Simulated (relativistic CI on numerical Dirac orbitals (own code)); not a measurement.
# Mc⁷⁹⁺: q coefficients and field-shift factors

Computed by Dirac-Coulomb-Breit CI, orbitals from a KLI potential per configuration, derivatives by finite differences, unscaled Slater integrals, QED left out (own radial code, finite nucleus).

Configuration list (outside the closed core [Ar] 3d10): 4s²4p⁶, 4s²4p⁵4d, 4s²4p⁴4d², 4s²4p⁵4f, 4s4p⁶4d, 4s²4p⁴4f², 4s4p⁶4f, 4s²4p⁴4d4f. Levels of other configurations are missing.

With x = (α/α₀)² − 1 an excitation energy changes as ω = ω₀ + qx; K = 2q/ω₀ is the relative enhancement. Terms are leading LS components, so labels can repeat. The field-shift factor is F = δν/δ⟨r²⟩ for the transition from the lowest level.

Lowest level 4s²4p⁶ ¹S0.

```
        Level  ω₀ (cm⁻¹)   q (cm⁻¹)  F (GHz/fm²)
4s²4p⁵4d ³P°0    2510498     241000          691
4s²4p⁵4d ³P°1    2604706     253600          705
4s²4p⁵4d ³F°3    2621132     239800          684
4s²4p⁵4d ³D°2    2642673     243300          698
4s²4p⁵4d ³F°4    4084041  1.841e+06         1250
4s²4p⁵4d ¹D°2    4118243  1.845e+06         1270
4s²4p⁵4d ³D°3    4194960  1.845e+06         1280
4s²4p⁵4d ¹P°1    4460711  1.872e+06         1240
4s²4p⁴4d² ⁵D0    5060631     507300         1350
4s²4p⁴4d² ⁵D1    5138139     520300         1330
4s²4p⁴4d² ³F3    5148875     506700         1360
4s²4p⁴4d² ³F2    5175318     525000         1330
4s²4p⁴4d² ³G4    5190803     505400         1360
```

At this charge energies of transitions that change n are usually good to better than 1 %, and those within a shell (Δn = 0) to a few per cent.

(1) Which transition from the lowest level has the largest |K|?

Results:

(1) 4s²4p⁵4d ³F°4 at 4084041 cm⁻¹, K = 0.902.
